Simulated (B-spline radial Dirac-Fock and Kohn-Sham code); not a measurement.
Compton profile of Ra⁴⁺

System: the Ra⁴⁺ ion in the configuration [Xe] 4f14 5d10 6s2 6p4.

Calculated with a radial finite-basis atomic code, using the impulse approximation on configuration-average Dirac-Fock orbitals. pz is in atomic units of momentum; subshell profiles are per electron, for a selection of subshells; open shells are spread over both j values by their weights.

| pz | J total | J 3d5/2 | J 4f7/2 | J 6p3/2 |
| --- | --- | --- | --- | --- |
| 0 | 9.222 | 0.0266 | 0.0524 | 0.457 |
| 0.1 | 9.196 | 0.0266 | 0.0524 | 0.457 |
| 0.2 | 9.119 | 0.0266 | 0.0524 | 0.456 |
| 0.3 | 8.987 | 0.0266 | 0.0524 | 0.451 |
| 0.4 | 8.800 | 0.0266 | 0.0524 | 0.439 |
| 0.5 | 8.562 | 0.0266 | 0.0524 | 0.417 |
| 0.6 | 8.281 | 0.0266 | 0.0524 | 0.386 |
| 0.8 | 7.645 | 0.0266 | 0.0524 | 0.299 |
| 1 | 7.012 | 0.0266 | 0.0524 | 0.202 |
| 1.2 | 6.473 | 0.0266 | 0.0524 | 0.121 |
| 1.4 | 6.048 | 0.0266 | 0.0524 | 0.0672 |
| 1.6 | 5.707 | 0.0266 | 0.0524 | 0.0392 |
| 1.8 | 5.409 | 0.0266 | 0.0524 | 0.0281 |
| 2 | 5.121 | 0.0266 | 0.0523 | 0.0253 |
| 2.5 | 4.393 | 0.0266 | 0.0523 | 0.0240 |
| 3 | 3.726 | 0.0266 | 0.0520 | 0.0171 |
| 4 | 2.854 | 0.0266 | 0.0507 | 0.00469 |
| 5 | 2.405 | 0.0265 | 0.0477 | 0.00219 |
| 7 | 1.742 | 0.0261 | 0.0370 | 0.00165 |
| 10 | 1.016 | 0.0240 | 0.0196 | 0.000308 |
| 15 | 0.5010 | 0.0170 | 0.00508 | 0.000183 |
| 20 | 0.2852 | 0.00972 | 0.00123 | 6.22e-05 |
| 30 | 0.1135 | 0.00234 | 8.63e-05 | 1.37e-05 |
| 40 | 0.05405 | 0.000530 | 8.65e-06 | 1.12e-05 |
| 60 | 0.01761 | 3.70e-05 | < 1e-6 | 2.93e-06 |
| 100 | 0.004030 | < 1e-6 | < 1e-6 | < 1e-6 |

J(0) = 9.222. The 6s1/2 subshell gives the largest part, 13 %.

Mean momentum ⟨p⟩ by subshell (a.u.): 1s1/2 102, 2s1/2 36.5, 2p1/2 47.5, 2p3/2 39.2, 3s1/2 18.2, 3p1/2 21.7, 3p3/2 19.2, 3d3/2 23.1, 3d5/2 22.3, 4s1/2 9.64, 4p1/2 10.9, 4p3/2 9.82, 4d3/2 11.0, 4d5/2 10.7, 4f5/2 11.5, 4f7/2 11.4, 5s1/2 4.61, 5p1/2 4.93, 5p3/2 4.46, 5d3/2 4.44, 5d5/2 4.30, 6s1/2 1.96, 6p1/2 2.02, 6p3/2 1.82.
